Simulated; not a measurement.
Two structures of CH₇GaOSi, closed shell, reached by relaxing down either side of one saddle point (PBE0-D4/def2-TZVP). Energies are electronic, without zero-point energy. Program: an electronic-structure code. Basis: def2-TZVPP and def2-QZVPP. Cores are frozen in the correlated methods. Filled d shells of the heavier atoms are correlated. The def2 sets are not built for correlating such inner shells, so the correlated values are less sure here. Extrapolation: Hartree–Fock as exp(−7.88 √X), correlation as X^−2.97. First:

Ga1  (-0.153, 0.322, -0.322)
Si2  (1.624, -1.152, 0.396)
O3  (0.155, 1.307, -1.794)
H4  (1.010, 1.163, -2.203)
C5  (-1.922, 0.649, 0.451)
H6  (2.727, -0.365, 1.017)
H7  (1.159, -2.149, 1.400)
H8  (2.201, -1.896, -0.758)
H9  (-2.444, 1.422, -0.116)
H10  (-1.838, 0.966, 1.493)
H11  (-2.520, -0.266, 0.436)
(Å)

Second:

```
atom    x (Å)    y (Å)    z (Å)
 Ga1  -0.9370   1.4210  -1.1070
 Si2   1.8283  -1.1189   0.2277
  O3  -0.1928   2.1388  -2.3858
  H4   1.1989  -0.0650  -0.6176
  C5  -1.8613   0.6175   0.3778
  H6   3.0173  -0.5496   0.9061
  H7   0.8399  -1.5672   1.2428
  H8   2.2156  -2.2624  -0.6325
  H9  -2.8603   1.0446   0.4707
 H10  -1.3053   0.7996   1.2981
 H11  -1.9434  -0.4585   0.2198
```

Problem. Which bonds change from the first to the second?

Solution. CH₇GaOSi ([CH3][Ga]([OH])[SiH3]) → CH₃GaO ([CH3][Ga][O]) + SiH₄; bonds formed: Si2–H4; bonds broken: Ga1–Si2, O3–H4.

Problem. Give the saddle point's structure and its height above each. (Judge from chemistry; the value comes from the calculation.)

Solution. The calculation gives: 3.100 eV above the first and 1.103 eV above the second (CCSD(T) at an estimated basis limit (MP2 extrapolated from triple and quadruple zeta, plus CCSD(T) − MP2 in triple zeta)).
| atom | x (Å) | y (Å) | z (Å) |
| --- | --- | --- | --- |
| Ga1 | -0.5283 | 0.8748 | -0.7055 |
| Si2 | 1.7491 | -0.8581 | -0.0217 |
| O3 | 0.5642 | 1.3650 | -1.9066 |
| H4 | 1.2749 | 0.3889 | -1.1843 |
| C5 | -1.9874 | 0.5565 | 0.5118 |
| H6 | 2.9143 | -0.4229 | 0.7993 |
| H7 | 0.6961 | -1.2474 | 0.9864 |
| H8 | 2.0959 | -2.1311 | -0.7148 |
| H9 | -2.8258 | 1.2120 | 0.2731 |
| H10 | -1.6517 | 0.7471 | 1.5318 |
| H11 | -2.3014 | -0.4848 | 0.4305 |

T1 diagnostic: at most 0.023. The start structure is not quite a true minimum (one mode of 33i cm⁻¹). The end structure is not quite a true minimum (one mode of 27i cm⁻¹).

Labels in which every atom is bracketed show which atoms are joined, not bond orders.

For scale, one of the runs: CCSD(T)/def2-TZVPP, 250 basis functions, launched by `dft run in.yaml --threads 8 --pin off --events-out ev --progress --plain --max-ram 19148MiB`. Hardware: 8 CPU threads of an Arm Neoverse V2, shared host. Wall time 91 s; peak host memory 5.2 GiB.
